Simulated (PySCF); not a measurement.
**Where the electron goes**

C₃H₇FOSi.
Z-matrix (Å and degrees, GFN2-xTB geometry), rows numbered from 1:
```
O 
C   1  1.2091
Si  2  1.9274  1  120.86
C   2  1.5202  1  120.67  3  -179.02
C   4  1.5221  2  110.64  1   116.72
F   5  1.3751  4  110.47  2    65.93
H   3  1.4598  2  106.97  1   -90.25
H   3  1.4597  2  105.79  1    28.60
H   3  1.4599  2  108.13  1   148.59
H   4  1.0919  2  110.11  1    -3.79
H   4  1.0919  2  108.38  1  -123.67
H   5  1.0949  4  111.34  2  -175.79
H   5  1.0946  4  111.44  2   -52.56
```

Method: TDDFT PBE0/def2-SVPD, vertical, gas phase, core orbitals frozen in the response (PySCF 2.14.0, density-fitted response routines).

Kohn–Sham orbitals with the atoms that hold most of them (Löwdin shares over 4%, at most four atoms; ? is withheld):

```
orbital  ε (eV)                            atoms
 LUMO+2    0.73   Si3 43%, H8 10%, H7 10%, H9 9%
 LUMO+1    0.42     Si3 33%, C2 9%, H9 9%, H7 9%
   LUMO       ?                                ?
   HOMO   -6.98                                ?
 HOMO-1   -9.71   Si3 30%, H8 23%, F6 11%, H7 9%
 HOMO-2  -10.00   Si3 37%, H9 24%, H7 20%, C2 4%
 HOMO-3  -10.14  F6 32%, C5 20%, C4 15%, H13 11%
```

(1) Give the leading atoms of the HOMO.

(2) Give the leading atoms of the LUMO.

(3) What is the LUMO energy, and the HOMO–LUMO gap?

## Answers

(1) O1 (bonded to C) 51%; C2 (bonded to C, O and Si) 17%; Si3 (bonded to C and 3 H) 12%; C4 (bonded to 2 C and 2 H) 11%. By element: oxygen 51%, carbon 28% or more, silicon 12%.

(2) C2 (bonded to C, O and Si) 37%; O1 (bonded to C) 32%; Si3 (bonded to C and 3 H) 10%; C4 (bonded to 2 C and 2 H) 6%. By element: carbon 43% or more, oxygen 32%, silicon 10%.

(3) ε(LUMO) = -1.44 eV; the gap is 5.55 eV (0.2038 hartree).

Question: How does S1 compare with the orbital gap of 5.55 eV?

Answer: S1 is at 3.40 eV (f = 0.0006), 2.15 eV below the gap, made of HOMO→LUMO (98%). Without the coupling terms of the response equations the lowest excitation would equal the gap.

Question: One configuration dominates each of S1 and S2. Which, and how do the shares of the two leading atoms of either orbital change from the occupied to the empty one?

Answer: 
- S1 (3.40 eV, f 0.0006), HOMO→LUMO (98%): O1 51% → 32%, C2 17% → 37%; low, almost dark, from the terminal oxygen into the C=O bond, the pattern of n→π*
- S2 (6.25 eV, f 0.0017), HOMO→LUMO+1 (96%): O1 51% → at most 9%, C2 17% → 9%, Si3 12% → 33%

The run took 69 s (grids of density and orbitals included) on an Intel Xeon at 2.50 GHz with one thread, shared host, and the process peaked at 0.73 GiB of memory.

One conformer stands for the species.
